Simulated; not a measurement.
Program: an electronic-structure code. Geometries: PBE0-D4/def2-TZVP. ΔE: electronic, gas phase. CBS: MP2 limit from def2 TZ/QZ plus the TZ coupled-cluster correction, frozen cores. DFT in def2-TZVPP. HSE06 is defined as in plane-wave codes. For Br, Ge outer-core shells are correlated without core-valence functions, which leaves a few kJ/mol of doubt a bond. Scalar relativity is left out up to krypton. One conformer a species, not always the lowest.

`[OH][Ge][Br]` + `CB(F)[SiH3]` → `[F][Ge][Br]` + `CB(O)[SiH3]`  (redistribution)

```tsv
level	ΔE (kcal/mol)	difference from CCSD(T)/CBS
r2SCAN-D4	-3.9	-0.4
HSE06-D4	-4.1	-0.6
ωB97M-V	-4.0	-0.5
revPBE	-4.5	-1.0
r2SCANh	-3.7	-0.2
HSE06	-4.0	-0.5
LC-ωPBE	-4.2	-0.7
RPA@PBE/def2-TZVPP	-3.3	0.2
CCSD(T)/def2-SVP	-4.9	-1.4
HF/def2-TZVPP	-2.1	1.4
SCS-MP2/def2-TZVPP	-3.1	0.4
CCSD(T)/def2-TZVPP	-3.2	0.3
MP2/def2-QZVPP	-3.4	0.1
SCS-MP2/def2-QZVPP	-3.5	0.0
HF/CBS(def2)	-2.7	0.8
MP2/CBS(def2)	-3.4	0.1
CCSD(T)/CBS	-3.5	0
```

Largest T1 diagnostic among the species: 0.013.

Leaving LDA and LC-ωPBE aside and taking each functional with its dispersion term where it has one, the values, not all of them listed here, spread over 1.5 kcal/mol, from revPBE-D4 to PBE-QIDH. At CCSD(T), def2-SVP lies −1.4 kcal/mol from the extrapolated value and def2-TZVPP +0.3 kcal/mol. In def2-TZVPP, CCSD(T) changes the Hartree–Fock value by −1.0 kcal/mol (the triples alone add −0.2 kcal/mol) and MP2 changes it by −0.9 kcal/mol.

CCSD(T)/CBS has its own doubt, a few kJ/mol and more with outer-core shells, so smaller differences from it don't rank the levels.

Wall-clock times of runs on species here (3 to 11 atoms): revPBE-D4/def2-TZVPP single point (4 runs), 0.65 to 2.8 s each; PBE0-D4/def2-TZVP vibrational analysis (4 runs), 14 s to 3.1 min each. They ran on 2 to 4 threads of Arm Neoverse V1 or Intel Xeon Platinum 8259CL (where recorded). Some hosts were shared with other jobs. The program was a development build.
